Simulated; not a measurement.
Reaction (cleavage of the Si–Si bond): `[SiH3][SiH]1[CH2][GeH2]1` + `C=C[Si](O)(O)O` → `C=C[Si](O)(O)O[SiH3]` + `[CH2]1[SiH2][GeH2]1`

Computed with an electronic-structure code on PBE0-D4/def2-TZVP structures; ΔE is electronic, products minus reactants. CBS: MP2 limit from def2 TZ/QZ plus the TZ coupled-cluster correction, frozen cores. DFT in def2-TZVPP. B3LYP here is the variant with VWN-RPA as its local correlation; programs differ in this. For Ge outer-core shells are correlated without core-valence functions, which leaves a few kJ/mol of doubt a bond. Scalar relativity is left out up to krypton. Each species was taken in one conformer, which may not be the lowest.

`[SiH3][SiH]1[CH2][GeH2]1`:

Cartesian coordinates in Å:
```
Si -0.124 1.840 -1.217
Si 0.503 0.439 0.525
C 0.755 -1.391 0.114
Ge -0.921 -1.247 1.189
H -1.078 1.091 -2.079
H 1.041 2.255 -2.046
H -0.795 3.059 -0.693
H 1.447 1.000 1.525
H 0.638 -1.703 -0.920
H 1.585 -1.899 0.599
H -2.205 -1.564 0.423
H -0.845 -1.880 2.579
```

`C=C[Si](O)(O)O`:

Z-matrix (Å, degrees):
```
Si
C 1 1.848
O 1 1.643 2 110.5
O 1 1.633 2 105.8 3 -124.0
O 1 1.637 2 114.2 3 118.3
C 2 1.331 1 123.3 3 -13.1
H 2 1.089 1 118.5 3 167.8
H 3 0.958 1 117.2 2 -59.4
H 4 0.959 1 116.9 2 -163.4
H 5 0.958 1 116.9 2 -86.3
H 6 1.086 2 122.3 1 -179.1
H 6 1.087 2 121.6 1 0.6
```

`C=C[Si](O)(O)O[SiH3]`:

Z-matrix (Å, degrees):
```
Si
C 1 1.842
O 1 1.631 2 106.9
O 1 1.637 2 112.2 3 -119.9
O 1 1.636 2 110.5 3 121.3
C 2 1.330 1 122.6 3 122.8
H 2 1.089 1 119.1 3 -57.6
H 3 0.958 1 117.8 2 -166.4
H 4 0.958 1 116.3 2 -101.1
Si 5 1.635 1 144.9 2 -55.3
H 6 1.086 2 122.2 1 179.6
H 6 1.086 2 121.4 1 -1.0
H 10 1.486 5 110.1 1 -86.7
H 10 1.484 5 108.3 1 153.8
H 10 1.487 5 110.6 1 33.9
```

`[CH2]1[SiH2][GeH2]1`:

Z-matrix (Å, degrees):
```
C
Ge 1 2.007
Si 1 1.880 2 72.4
H 1 1.087 2 115.8 3 113.1
H 1 1.087 2 115.8 3 -113.1
H 2 1.529 1 114.5 3 -112.7
H 2 1.529 1 114.5 3 112.8
H 3 1.482 1 117.1 2 110.7
H 3 1.482 1 117.1 2 -110.7
```

| level | ΔE (kJ/mol) | difference from CCSD(T)/CBS |
| --- | --- | --- |
| PBE-D4 | -63.4 | 24.7 |
| r2SCAN-D4 | -81.6 | 6.5 |
| PBE0-D4 | -71.8 | 16.3 |
| B3LYP-D4 | -90.9 | -2.8 |
| ωB97X-V | -88.8 | -0.7 |
| ωB97M-V | -92.3 | -4.2 |
| B2PLYP | -93.4 | -5.3 |
| PBE | -63.3 | 24.8 |
| r2SCAN | -81.2 | 6.9 |
| PBE0 | -71.7 | 16.4 |
| B3LYP | -91.1 | -3.0 |
| HF/def2-TZVPP | -118.3 | -30.2 |
| MP2/def2-TZVPP | -92.4 | -4.3 |
| SCS-MP2/def2-TZVPP | -99.0 | -10.9 |
| CCSD/def2-TZVPP | -92.9 | -4.8 |
| CCSD(T)/def2-TZVPP | -88.1 | 0.0 |
| HF/def2-QZVPP | -121.1 | -33.0 |
| MP2/def2-QZVPP | -93.4 | -5.3 |
| SCS-MP2/def2-QZVPP | -99.9 | -11.8 |
| HF/CBS(def2) | -121.5 | -33.4 |
| MP2/CBS(def2) | -92.4 | -4.3 |
| CCSD/CBS(def2) | -92.9 | -4.8 |
| CCSD(T)/CBS | -88.1 | 0 |

Largest T1 diagnostic among the species: 0.013.

From PBE to PBE0 (25 % exact exchange), in def2-TZVPP and without D4, ΔE moves by −8.4 kJ/mol. In def2-TZVPP, CCSD(T) changes the Hartree–Fock value by +30.1 kJ/mol (the triples alone add +4.7 kJ/mol) and MP2 changes it by +25.8 kJ/mol.

CCSD(T)/CBS has its own doubt, a few kJ/mol and more with outer-core shells, so smaller differences from it don't rank the levels.

Wall times of runs on species here (9 to 15 atoms): PBE-D4/def2-TZVPP single point (4 runs), 3.1 to 8.5 s each on 2 to 4 threads, plus one NVIDIA H100 GPU for one of the runs; B3LYP-D4/def2-TZVPP single point (4 runs), 5.5 to 7 s each on 2 to 4 threads, plus one NVIDIA H100 GPU for one of the runs; wB97X-V/def2-TZVPP single point (4 runs), 4.8 to 11 s each on 2 to 4 threads, plus one NVIDIA H100 GPU for one of the runs; wB97M-V/def2-TZVPP single point (4 runs), 7 to 16 s each on 2 to 4 threads, plus one NVIDIA H100 GPU for one of the runs; PBE0-D4/def2-TZVP relaxation (4 runs), 28 s to 3 min each on 2 to 4 threads, plus one NVIDIA H100 GPU for one of the runs; PBE0-D4/def2-TZVP vibrational analysis (2 runs), 2 to 3.7 min each on 4 threads. They ran on various AMD EPYC and Arm Neoverse processors (where recorded). Some hosts and some GPUs were shared, and the program was a development build.
